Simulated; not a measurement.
Gd V, configuration [Kr] 4d10 4f7 5s1 5p6 (not the ground configuration). All-electron calculation, scalar-relativistic Kohn-Sham, revPBE, spin-polarised, spherical densities, finite nucleus; open shells are filled with parallel spins first (spin-orbit coupling, left out, can overturn this in heavy ions); Fermi nuclear charge, rms radius 5.1569 fm. Program: a radial shooting solver on a logarithmic mesh with Libxc functionals.

Normalised radial functions P(r) = r R(r), r in bohr:

r,4d up
0.001365,0.0000
0.001576,0.0000
0.001806,0.0000
0.002069,0.0001
0.002371,0.0001
0.002738,0.0001
0.003137,0.0002
0.003594,0.0003
0.00415,0.0004
0.004755,0.0006
0.005447,0.0009
0.006291,0.0014
0.007208,0.0020
0.008258,0.0028
0.009461,0.0041
0.01093,0.0060
0.01252,0.0087
0.01434,0.0124
0.01656,0.0180
0.01898,0.0254
0.02174,0.0358
0.02511,0.0509
0.02876,0.0703
0.03295,0.0962
0.03776,0.1302
0.0436,0.1768
0.04996,0.2324
0.05723,0.3000
0.0661,0.3846
0.07573,0.4747
0.08676,0.5699
0.1002,0.6675
0.1148,0.7447
0.1315,0.7919
0.1507,0.7921
0.174,0.7221
0.1994,0.5764
0.2284,0.3492
0.2638,0.0297
0.3022,-0.3214
0.3462,-0.6820
0.3999,-1.0236
0.4581,-1.2613
0.5249,-1.3834
0.6013,-1.3798
0.6945,-1.2544
0.7956,-1.0552
0.9115,-0.8197
1.053,-0.5742
1.206,-0.3755
1.382,-0.2237
1.596,-0.1155
1.828,-0.0549
2.095,-0.0229
2.4,-0.0082
2.771,-0.0023
3.175,-0.0006
3.638,-0.0001
4.201,0.0000
4.813,0.0000

4d up: eigenvalue -191.72 eV, 1 radial node at r = 0.267 bohr, <r> = 0.636 bohr, 90 % of the charge inside 0.955 bohr.

Timing: the run behind this took 0.28 s on one thread (processor not recorded).
